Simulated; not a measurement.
BFGeH3N (`[F][GeH]1[BH][NH]1`). The species carries charge 0 and has multiplicity 1.

```xyz
7

F     2.060   -0.057    1.037
Ge    0.320   -0.207    0.961
B    -0.703    0.904   -0.362
N    -0.221   -0.266   -0.863
H     0.054   -1.540    1.669
H    -1.301    1.880   -0.675
H    -0.209   -0.715   -1.768
```

(1) What are the harmonic wavenumbers in cm⁻¹ at PBE0-D4/def2-TZVP (finite differences of forces, unscaled)? (An estimate is asked.)

(2) Is this a minimum?

(3) Give the ideal-gas thermochemistry at 298.15 K and 1 bar (rigid rotor, harmonic oscillator; point group C1, symmetry number 1).

(4) Rotational constants (cm⁻¹)?

Answers

(1) The program gave: 191, 221, 415, 563, 570, 624, 682, 749, 828, 859, 997, 1403, 2158, 2712, 3587.

(2) Yes, all 15 modes are real.

(3) Zero-point energy 99.0 kJ/mol; H(298) − E = 115.0 kJ/mol; entropy 305.0 J/(mol·K), of which translation 168.5, rotation 104.9, vibration 31.6; G(298) − E = 24.0 kJ/mol.

(4) 0.3823, 0.1338, 0.1209.

Wall times of runs on this molecule (7 atoms): PBE0-D4/def2-TZVP relaxation, 14 s; PBE0-D4/def2-TZVP vibrational analysis, 51 s. They ran on 2 threads of Intel Xeon 6975P-C. The hosts were shared with other jobs. The program was a development build.
